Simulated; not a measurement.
Pu, 94 electrons, occupied as [Rn] 5f6 7s2 (the NIST ground configuration).

All-electron calculation, Dirac Kohn-Sham, PBE, spin-unpolarised, spherical densities, point nucleus; open shells are shared between the two j in proportion to 2j + 1. Program: a radial shooting solver on a logarithmic mesh with Libxc functionals.

Energy parts (hartree):
total: -29692.0168
kinetic: 36900.5964
electron-nucleus: -77137.3108
Hartree: 11043.1906
exchange-correlation: -498.4930

Orbitals (lengths in bohr, moments of r in powers of bohr; <r^-3> diverges for s and p1/2; r(max) is where P^2 peaks):
| orbital | occ. | eigenvalue (hartree) | r(max) | <r^-3> | <r> | <r^4> |
|---|---|---|---|---|---|---|
| 1s1/2 | 2 | -4487.202 | 0.007793 | - | 0.01320 | 1.739e-07 |
| 2s1/2 | 2 | -844.8000 | 0.04692 | - | 0.05462 | 0.00002336 |
| 2p1/2 | 2 | -814.8772 | 0.03330 | - | 0.04412 | 0.00001330 |
| 2p3/2 | 4 | -658.1385 | 0.04251 | 38220 | 0.05464 | 0.00002606 |
| 3s1/2 | 2 | -214.6644 | 0.1326 | - | 0.1424 | 0.0008303 |
| 3p1/2 | 2 | -201.1207 | 0.1226 | - | 0.1336 | 0.0007024 |
| 3p3/2 | 4 | -164.7967 | 0.1409 | 9568 | 0.1525 | 0.001146 |
| 3d3/2 | 4 | -143.6498 | 0.1082 | 1707 | 0.1313 | 0.0007213 |
| 3d5/2 | 6 | -136.3759 | 0.1130 | 1297 | 0.1369 | 0.0008287 |
| 4s1/2 | 2 | -55.33320 | 0.2949 | - | 0.3089 | 0.01667 |
| 4p1/2 | 2 | -49.20261 | 0.2907 | - | 0.3069 | 0.01691 |
| 4p3/2 | 4 | -39.62964 | 0.3258 | 2554 | 0.3440 | 0.02630 |
| 4d3/2 | 4 | -29.95897 | 0.3132 | 429.4 | 0.3398 | 0.02726 |
| 4d5/2 | 6 | -28.21210 | 0.3232 | 317.2 | 0.3508 | 0.03075 |
| 4f5/2 | 6 | -15.48993 | 0.2735 | 79.37 | 0.3379 | 0.03159 |
| 4f7/2 | 8 | -15.02621 | 0.2779 | 74.07 | 0.3433 | 0.03348 |
| 5s1/2 | 2 | -12.33849 | 0.6093 | - | 0.6398 | 0.2934 |
| 5p1/2 | 2 | -9.92393 | 0.6258 | - | 0.6641 | 0.3499 |
| 5p3/2 | 4 | -7.60066 | 0.6980 | 617.1 | 0.7436 | 0.5504 |
| 5d3/2 | 4 | -4.08301 | 0.7503 | 86.46 | 0.8282 | 0.9179 |
| 5d5/2 | 6 | -3.73790 | 0.7737 | 62.87 | 0.8563 | 1.052 |
| 6s1/2 | 2 | -1.79270 | 1.295 | - | 1.419 | 7.335 |
| 6p1/2 | 2 | -1.09931 | 1.415 | - | 1.594 | 12.35 |
| 6p3/2 | 4 | -0.73660 | 1.620 | 90.45 | 1.856 | 23.38 |
| 7s1/2 | 2 | -0.14227 | 3.490 | - | 4.126 | 592.7 |
| 5f5/2 | 2.57143 | -0.09090 | 0.9829 | 6.798 | 1.411 | 20.00 |
| 5f7/2 | 3.42857 | -0.05377 | 1.004 | 6.040 | 1.488 | 30.30 |

The highest occupied level is 5f7/2 at -1.463 eV. Summed over all electrons, <r^2> = 98.45 bohr^2, which gives a Langevin (diamagnetic) susceptibility term of -78 x 10^-6 cm^3/mol. For comparison, the ionisation energy in NIST's Atomic Spectra Database is 6.026 eV (measured). In exact Kohn-Sham theory the highest level is minus the ionisation energy, but local and semilocal functionals leave it too shallow, through self-interaction and a potential that decays too fast; potentials with the right tail come closer. The density falls to 0.001 e/bohr^3 at r = 5.24 bohr.

Beside tabulated values, note that spin-unpolarised runs miss the spin-polarisation part of the exchange energy of open shells.

Time and hardware: the calculation behind this took 0.25 s of wall time on one thread (processor not recorded).
